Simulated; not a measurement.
Sg4+, configuration [Rn] 5f14 6d2.

Calculated with a radial shooting solver on a logarithmic mesh with Libxc functionals: scalar-relativistic Kohn-Sham, BP86, spin-polarised, spherical densities, finite nucleus; open shells are filled with parallel spins first (spin-orbit coupling, left out, can overturn this in heavy ions); Fermi nuclear charge, rms radius 5.97 fm (estimated from 0.836 A^(1/3) + 0.57 fm).

Energy parts (eV):
| part | energy |
|---|---|
| total | -1100829.48 |
| kinetic | 1394590.03 |
| electron-nucleus | -2873746.17 |
| Hartree | 395099.68 |
| exchange-correlation | -16773.02 |

Orbitals (lengths in bohr, moments of r in powers of bohr):
orbital	occ.	eigenvalue (eV)	<1/r>
1s down	1	-165756.6	163.2
1s up	1	-165756.6	163.2
2s up	1	-32888.63	38.56
2s down	1	-32888.58	38.56
2p up	3	-25646.24	29.09
2p down	3	-25646.18	29.09
3s up	1	-8700.143	13.93
3s down	1	-8700.128	13.93
3p up	3	-6749.843	11.35
3p down	3	-6749.828	11.35
3d up	5	-5421.280	10.31
3d down	5	-5421.245	10.31
4s up	1	-2429.624	6.108
4s down	1	-2429.582	6.108
4p up	3	-1796.792	5.115
4p down	3	-1796.754	5.115
4d up	5	-1290.496	4.597
4d down	5	-1290.450	4.597
4f up	7	-798.9918	4.250
4f down	7	-798.9490	4.250
5s up	1	-619.9592	2.865
5s down	1	-619.8540	2.865
5p up	3	-413.1485	2.389
5p down	3	-413.0598	2.389
5d up	5	-234.3168	2.023
5d down	5	-234.2299	2.023
6s up	1	-131.6462	1.246
6s down	1	-131.0832	1.251
6p up	3	-81.0184	0.9622
6p down	3	-79.8953	0.9696
5f up	7	-70.7302	1.524
5f down	7	-70.4495	1.529
6d up	2	-41.0125	0.6712
6d down	0	-39.3581	0.6735

The highest occupied level is 6d up at -41.012 eV. Spin moment in Bohr magnetons: 2. The density falls to 0.001 e/bohr^3 at r = 3.34 bohr. For comparison, the ionisation energy in NIST's Atomic Spectra Database is 47.2 eV (semi-empirical). In exact Kohn-Sham theory the highest level is minus the ionisation energy, but local and semilocal functionals leave it too shallow, through self-interaction and a potential that decays too fast; potentials with the right tail come closer.

Run time: the run behind this took 0.28 s (wall time) on one thread (processor not recorded).
